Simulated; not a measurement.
Correlation energies from several functionals, in hartree. Species: Rn3+ [Hg] 6p3; Lr+ [Rn] 5f14 7s2. Calculated with a radial shooting solver on a logarithmic mesh with Libxc functionals: non-relativistic Kohn-Sham, LDA (Slater exchange, Perdew-Wang correlation), spin-polarised, spherical densities, point nucleus. Every spin shell is full or empty, so the densities are truly spherical. Functionals are evaluated on that one density, not self-consistently.

| functional | Rn3+ | Lr+ |
|---|---|---|
| PW92 | -8.8252 | -11.049 |
| PZ | -8.8319 | -11.064 |
| Chachiyo | -8.7311 | -10.939 |
| P86 | -5.8376 | -7.4505 |
| PW91 | -5.5767 | -7.1171 |
| OP (B88) | -4.4645 | -5.5968 |
| TPSS | -5.1903 | -6.6521 |
| revTPSS | -5.2313 | -6.7004 |
| r2SCAN | -5.2435 | -6.7368 |
| B95 | -6.4843 | -8.3370 |

Time and hardware: of two timed runs behind this, the shorter took 0.32 s of wall time and the longer 0.39 s, on one thread (processor not recorded).
